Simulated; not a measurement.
`BCl` + `C/C=N/C` → `BN=CC` + `CCl`  (formal exchange of groups at a B–Cl bond)

Isolated molecules relaxed with PBE0-D4/def2-TZVP; ΔE leaves out vibrations. CCSD(T)/CBS adds triple-zeta CCSD(T) − MP2 to the extrapolated MP2 energy (def2 sets, frozen cores). This one scheme is used for every species. DFT in def2-TZVPP. HSE06 is defined as in plane-wave codes.

(1) Is it downhill or uphill in electronic energy at CCSD(T)/CBS, and by how much? (An estimate is asked.)

(2) What do these levels give: revPBE-D4, r2SCANh-D4, HSE06-D4, HSE06, CCSD/def2-TZVPP, MP2/def2-QZVPP? (An estimate is asked.)

(3) What do rigid-rotor, harmonic-oscillator terms from PBE0-D4/def2-TZVP frequencies (298.15 K, 1 bar) make of the CCSD(T)/CBS value? (Best estimate.)

Largest T1 diagnostic among the species: 0.015.

Results:

(1) The program gave: Downhill: ΔE = -11.9 kJ/mol.

(2) The program gave: revPBE-D4 -24.6, r2SCANh-D4 -21.0, HSE06-D4 -21.1, HSE06 -21.5, CCSD/def2-TZVPP -6.8, MP2/def2-QZVPP -8.8 kJ/mol.

(3) Computed: ΔZPE = +0.7 kJ/mol, ΔH = -11.1 kJ/mol, ΔS = 2 J/(mol·K), ΔG = -11.7 kJ/mol.

In def2-TZVPP, CCSD(T) changes the Hartree–Fock value by −6.8 kJ/mol (the triples alone add −1.2 kJ/mol) and MP2 changes it by −5.1 kJ/mol. Leaving LDA and LC-ωPBE aside and taking each functional with its dispersion term where it has one, the values, not all of them listed here, spread over 19.2 kJ/mol, from BLYP-D4 to PBE-QIDH. LDA lies −5.9 kJ/mol from PBE without D4.

Wall times of runs on species here (4 to 11 atoms): HSE06-D4/def2-TZVPP single point (2 runs), 0.65 to 1.6 s each; PBE-D4/def2-TZVPP single point (4 runs), 0.6 to 3.3 s each; PBE0-D4/def2-TZVP relaxation (4 runs), 3.1 to 25 s each; PBE0-D4/def2-TZVP vibrational analysis (4 runs), 3.1 s to 2.5 min each. They ran on 2 threads of Arm Neoverse V1 or Arm Neoverse V2 (where recorded). Some hosts were shared, so the times are rough. The program was a development build.
